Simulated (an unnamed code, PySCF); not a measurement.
Pulling on the Be1–H2 bond in BeH2Se (SMILES [BeH][SeH]) (multiplicity 1 held, fragments rigid). Energies count from the point at 1.326 Å.
Geometry at that point (charge 0, multiplicity 1):
```xyz
4

Be    -0.6897    -0.7607    -1.4180
H     -1.2093    -1.3411    -2.4906
Se     0.0918     0.1603     0.2240
H      0.8465    -1.0648     0.5466
```

```
level                                      energy at R = 4.242 Å (eV)  cost
-----------------------------------------  --------------------------  ----
R-HF/3-21G                                                      7.096     -
R-HF/aug-cc-pVTZ                                                6.506     -
U-PBE/aug-cc-pVTZ                                               3.905     -
R-BP86/LANL2DZ                                                  5.057     -
R-B3LYP/LANL2DZ                                                 5.559     -
U-B3LYP/LANL2DZ                                                 4.129     -
U-B3LYP/aug-cc-pVTZ                                             4.123     -
R-wB97X-V/aug-cc-pVTZ                                           6.153    ×3
R-MP2/aug-cc-pVTZ                                               5.471     -
U-MP2/aug-cc-pVTZ                                               3.946     -
R-SCS-MP2/aug-cc-pVTZ                                           5.298     -
U-SCS-MP2/aug-cc-pVTZ                                           4.104     -
R-CCSD/aug-cc-pVTZ                                              4.281     -
U-CCSD/aug-cc-pVTZ                                              4.091     -
R-CCSD(T)/aug-cc-pVTZ                                           3.816    ×5
U-CCSD(T)/aug-cc-pVTZ                                           4.087     -
CASSCF(2,2)/aug-cc-pVTZ                                         3.549     -
FIC-NEVPT4(SD) on CASSCF(2,2)/aug-cc-pVTZ                       4.047     -
FIC-MRCISD on CASSCF(2,2)/aug-cc-pVTZ                           4.008     -
FIC-MRCISD+Q on CASSCF(2,2)/aug-cc-pVTZ                         4.072     -
```

The rows run from 3.549 (CASSCF(2,2)/aug-cc-pVTZ) to 7.096 eV (R-HF/3-21G). In aug-cc-pVTZ the value moves U-MP2 3.946, U-CCSD 4.091, U-CCSD(T) 4.087, a shift of 0.140 from U-MP2 to U-CCSD(T). With the bond stretched this far, coupled cluster on a closed-shell reference breaks down: R-CCSD ends too high (4.281 eV) and R-CCSD(T) too low (3.816 eV), beside 4.072 eV from FIC-MRCISD+Q, which is a failure of the method and not the bond's true energy.

Restricted levels (R-, RO-) in cc, def2 and unpolarised 6-31G sets keep to the state of the molecule at rest. Unrestricted levels (U-) break spin symmetry where that is lower. Active spaces are followed from a long bond inwards. Curves can end on different states.

Frozen-core correlation. Filled d and f shells under p-block atoms count as core. Rows in 3-21G, LANL2DZ carry no dispersion term and start afresh at each structure; the Pople sets are all-electron and without relativity. LANL2DZ brings its own core potentials from Na on.

Doubts at one or more of the structures used: a restricted determinant that unrestricted orbitals would lower (R-HF/3-21G, R-HF/aug-cc-pVTZ, R-wB97X-V/aug-cc-pVTZ, R-MP2/aug-cc-pVTZ, R-SCS-MP2/aug-cc-pVTZ, R-CCSD/aug-cc-pVTZ, R-CCSD(T)/aug-cc-pVTZ); a spin-contaminated determinant (U-PBE/aug-cc-pVTZ, U-B3LYP/LANL2DZ, U-B3LYP/aug-cc-pVTZ, U-MP2/aug-cc-pVTZ, U-SCS-MP2/aug-cc-pVTZ, U-CCSD/aug-cc-pVTZ, U-CCSD(T)/aug-cc-pVTZ); other coupled-cluster roots lie near (R-CCSD/aug-cc-pVTZ, R-CCSD(T)/aug-cc-pVTZ); T1 above 0.05 (R-CCSD/aug-cc-pVTZ, R-CCSD(T)/aug-cc-pVTZ).

Run with the unnamed code (Gaussian orbitals); PySCF for 3-21G rows, LANL2DZ rows. Each number belongs to the level named beside it.

Costs are rough ratios of core time to R-PBE/aug-cc-pVTZ (about 4 s over the structures, on one shared machine); a dash marks a level with no comparable run of its own.

The unnamed code is an electronic-structure program.
